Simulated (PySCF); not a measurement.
Isomers of C6H8Si, one GFN2-xTB conformer each. Single-point energies are computed at PBE0/pcSseg-1 (PySCF, gas phase, no added dispersion term), electronic only.

Question: Rank them by PBE0/pcSseg-1 energy, lowest first (kcal/mol).
A. `C#C[SiH]1CC=CC1`
B. `[CH2:1]=[C:2]=[CH:3][CH2:4][C:5]#[C:6][SiH3:7]` with C2–C3–C4–C5 -121°
C. `[SiH3]c1ccccc1` (phenylsilane)
D. `C#CC1=C[SiH2][C@@H]1C`
E. `C=C1[SiH2][C@H]1C#CC`

Answer: C (0.0), A (39.9), D (67.3), B (79.1), E (85.8).

As drawn, the lowest has an aromatic ring, which the highest lacks; the highest has a three-membered ring, a C≡C bond and a C=C bond outside aromatic rings, which the lowest lacks. GFN2-xTB itself gives, in the same order: 0.0, 58.0, 66.7, 72.4, 82.4. Both levels put the same isomer lowest; measured from each level's own lowest isomer, the values differ by up to 18.1 kcal/mol (C#C[SiH]1CC=CC1: 58.0 against 39.9).

Which frontier levels, dipoles and rotational constants go with these structures?

```json
{"SMILES": "[SiH3]c1ccccc1", "HOMO (eV, PBE0/pcSseg-1)": "-7.42", "LUMO (eV)": "-0.61", "dipole (D)": "0.66", "A, B, C (MHz)": "5454, 1500, 1193"}
{"SMILES": "C#C[SiH]1CC=CC1", "HOMO (eV, PBE0/pcSseg-1)": "-7.11", "LUMO (eV)": "0.02", "dipole (D)": "0.17", "A, B, C (MHz)": "4353, 1485, 1337"}
{"SMILES": "C#CC1=C[SiH2][C@@H]1C", "HOMO (eV, PBE0/pcSseg-1)": "-7.12", "LUMO (eV)": "-1.15", "dipole (D)": "0.35", "A, B, C (MHz)": "4051, 1613, 1225"}
{"SMILES": "C=C=CCC#C[SiH3]", "HOMO (eV, PBE0/pcSseg-1)": "-7.48", "LUMO (eV)": "-0.09", "dipole (D)": "0.99", "A, B, C (MHz)": "7302, 661.3, 629.5"}
{"SMILES": "C=C1[SiH2][C@H]1C#CC", "HOMO (eV, PBE0/pcSseg-1)": "-6.41", "LUMO (eV)": "-0.52", "dipole (D)": "0.49", "A, B, C (MHz)": "3874, 1170, 975.6"}
```

Cost: 5 timed runs behind this (PBE0/pcSseg-1 NMR shielding; inputs of 15 atoms) took 19 to 46 s of wall time each (median 40 s), on one thread of various AMD EPYC, Arm Neoverse and Intel Xeon processors (where recorded). Some hosts were shared with other jobs.
